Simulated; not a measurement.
Values are calculated unless marked as measured or tabulated.
These are the eigenvalues of the occupied orbitals of an atom or ion with whole-number occupations (hartree). Level of theory: non-relativistic Kohn-Sham, TPSS, spin-polarised, spherical densities, point nucleus; meta-GGA in the generalised Kohn-Sham scheme (a radial shooting solver on a logarithmic mesh with Libxc functionals).

orbital  eigenvalue
1s        -4632.049
2s        -865.2781
2p        -841.7004
3s        -264.6306
3p        -252.8960
3d        -231.1158
4s        -107.2061
4p        -101.5482
4d        -91.02421
4f        -76.44998

Which element is it, and in what charge state? The configuration may be excited. Open shells, if any, are filled with parallel spins first.

Answer. Z = 102, nobelium, charge +42: No42+ in [Kr] 4d10 4f14. The list shows which subshells hold electrons but not how many an open one holds; the 1s level, -4632 hartree, gives Z - s = 96.3 by -(Z - s)^2/2, which with screening narrows Z to a few neighbours, and the depths of the outer levels then fix element, charge and occupations together.

Timing: the calculation behind this took 0.23 s (wall time) on one thread (processor not recorded).
